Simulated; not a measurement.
Computed with an electronic-structure code on PBE0-D4/def2-TZVP structures; ΔE is electronic, products minus reactants. CCSD(T)/CBS is the MP2 limit (def2-TZVPP, def2-QZVPP) plus CCSD(T) − MP2 in def2-TZVPP, frozen cores. def2 core potentials past Kr. For Sn outer-core shells are correlated without core-valence functions, which leaves a few kJ/mol of doubt a bond. Each species was taken in one conformer, which may not be the lowest.

`[Cl][SnH]([Cl])[Cl]` + `CO[SiH](C#N)OC` → `C[O][SnH]([Cl])[Cl]` + `CO[SiH](Cl)C#N`  (redistribution)

| species | CCSD/CBS(def2) energy (Eh) |
| --- | --- |
| `[Cl][SnH]([Cl])[Cl]` | -1594.05569 |
| `CO[SiH](C#N)OC` | -612.50867 |
| `C[O][SnH]([Cl])[Cl]` | -1249.26313 |
| `CO[SiH](Cl)C#N` | -957.27739 |

**Question.** Work out ΔE.

**Answer.** ΔE = (-1249.26313) + (-957.27739) − (-1594.05569) − (-612.50867) = 0.02384 Eh = +62.6 kJ/mol. CCSD(T)/CBS gives +58.2 kJ/mol.

Largest T1 diagnostic among the species: 0.013.

In def2-TZVPP, CCSD(T) changes the Hartree–Fock value by −24.3 kJ/mol (the triples alone add −4.4 kJ/mol) and MP2 changes it by −26.8 kJ/mol. From PBE to PBE0 (25 % exact exchange), in def2-TZVPP and without D4, ΔE moves by +8.7 kJ/mol.

Wall times of runs on species here: PBE0-D4/def2-TZVP vibrational analysis (3 runs), 54 s to 3.1 min each. They ran on 4 threads of Arm Neoverse V1 or Arm Neoverse V2. Shared hosts; development build.
